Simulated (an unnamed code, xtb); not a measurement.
# Ranking isomers of C3H8Ge2O

5 gas-phase structures of C3H8Ge2O, from a drawn sample of its isomers (lower ones may exist). Each was relaxed with GFN2-xTB; where two conformers were screened, the lower at r2SCAN-D4/def2-SVP is listed:

A. `C=[C]1[CH2][GeH2][O][GeH2]1`, a singlet
B. `C[C]1=[CH][GeH2][O][GeH2]1`, a singlet
C. `C=[C]1[GeH2][O][Ge@@H]1[CH3]`, a singlet
D. `[GeH3][O]C1=[CH][GeH2][CH2]1`, a singlet
E. `C=[C]1C[O][GeH2][GeH2]1`, a singlet

Q: Which do you expect lowest at r2SCAN-D4/def2-SVP, and how would the others follow?

A: Calculated order at r2SCAN-D4/def2-SVP: B (0.0), A (5.6), C (11.7), E (21.7), D (34.4) kcal/mol.

Energies above the lowest of each column, in kcal/mol; the last columns are at B3LYP-D3(BJ)/def2-SVP geometries and were run for some of them only (a dash: not run or not comparable):

```tsv
structure	GFN2-xTB	HF/STO-3G	r2SCAN-D4/def2-SVP	B3LYP-D3(BJ)/def2-SVP	CCSD(T)/def2-SVP + ΔMP2/def2-TZVPP
B	0.0	0.0	0.0	0.0	0.0
A	2.6	5.5	5.6	3.5	3.5
C	23.3	21.6	11.7	12.2	9.3
E	9.8	13.3	21.7	–	–
D	24.0	30.3	34.4	–	–
```

Every level run on B puts it lowest or level with the lowest. Flexible structures stand in one conformer each, not always the lowest. Frequencies (GFN2-xTB) were run for A, B, C alone. The ΔMP2 step shifts differences by up to 3.8 kcal/mol, which makes them less sure. ΔMP2 is the change of the MP2 energy from the smaller to the larger basis.

Over these structures GFN2-xTB departs from r2SCAN-D4/def2-SVP by 6.8 kcal/mol on average once a common shift is removed. The r2SCAN-D4/def2-SVP energy: about 1.2 s on a shared host (unnamed code).

Hardware for the timed runs behind this: 4 threads of Intel Xeon 6975P-C (Granite Rapids). The machines were shared, and the unnamed code was a development build.
